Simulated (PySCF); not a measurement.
Numbering as in the mapped SMILES `[CH2:1]=[C:2]([F:3])[C:4]([F:5])([F:6])[F:7]`. Each H is labelled by its parent atom. Ha(C1) is cis to F3; Hb(C1) is trans to F3.

Theoretical values (PySCF): B3LYP/pcJ-1 coupling constants, geometry from GFN2-xTB, PBE0/pcSseg-1 with gauge-including orbitals. Non-relativistic Hamiltonian, fast rotation and ring inversion assumed for equivalent nuclei, no solvent model, one computed conformer.

Predict the 2D correlation tables (HSQC, COSY, HMBC).

Results:



HSQC (one-bond C–H):
| δH | δC | $^{1}J$(C,H) (Hz) |
| --- | --- | --- |
| 5.60 (Hb(C1)) | 104.5 (C1) | 176 |
| 5.51 (Ha(C1)) | 104.5 (C1) | 171 |

COSY cross peaks (|J| ≥ 2 Hz):
| δH | δH | abs. J (Hz) | bonds |
| --- | --- | --- | --- |
| 5.60 (Hb(C1)) | 5.51 (Ha(C1)) | 5.2 | 2 |

HMBC (two and three bonds, |J| ≥ 2.5 Hz):
| δH | δC [abs. J in Hz] |
| --- | --- |
| 5.60 (Hb(C1)) | 164.9 (C2) [7.9], 127.8 (C4) [3.2] |
| 5.51 (Ha(C1)) | 164.9 (C2) [7.7], 127.8 (C4) [10.5] |

Shifts are taken against calculated references (same method and geometry level): $^{1}$H and $^{13}$C vs TMS.

Common functionals overestimate the size of one-bond C–F couplings by tens of Hz; these are unscaled. Shifts are as computed. Against solution values, carbons near 30 ppm lie about +3 ppm off and those near 130 ppm about +5 ppm. Of 1211 compounds with measured shifts, 218 miss one by over three times the rms of a fit or turn the order of signals round; such compounds aren't used in these exercises.

Wall time of the runs with 9 atoms in the input: PBE0/pcSseg-1 NMR shielding, 9.3 s; B3LYP/pcJ-1 indirect spin-spin coupling, 43 s. They ran on one thread (processor not recorded). Each time covers all that its run computed.
